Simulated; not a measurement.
A made-up structure of C2HBO, closed shell:

O1  (-1.321, -1.019, 0.573)
C2  (-0.243, -0.579, 0.494)
B3  (1.144, -0.137, 0.515)
C4  (0.459, 0.572, -0.416)
H5  (2.067, -0.740, 0.843)
(Å)

It is relaxed with PBE-D4/def2-SVP and then PBE0-D4/def2-TZVP. Atoms count as bonded within 1.22 times the sum of their covalent radii (H–H: 0.88 Å). The end point is not checked to be a true minimum.

Q: Does its bonding change? (Judge from chemistry; the calculation decides.)

A: The calculation gives: Yes. Formed: none; broken: C2–B3.

Where it ends: The first stage lowers the energy by 3.36 eV in 13 steps. It ends as C₂HBO ([BH][C][C][O]):
O1  (-2.023, -0.594, 0.159)
C2  (-0.878, -0.494, 0.273)
B3  (1.725, -0.267, 0.531)
C4  (0.395, -0.383, 0.399)
H5  (2.886, -0.165, 0.646)
(Å)

Labels in which every atom is bracketed show which atoms are joined, not bond orders.

For scale, one of the runs: PBE0-D4/def2-TZVP relaxation, 130 basis functions, launched by `dft run in.yaml --threads 2 --pin off --events-out ev --progress --plain --max-ram 4352MiB`. Hardware: 2 CPU threads of an Arm Neoverse V2, shared host. Wall time about 7.5 s.
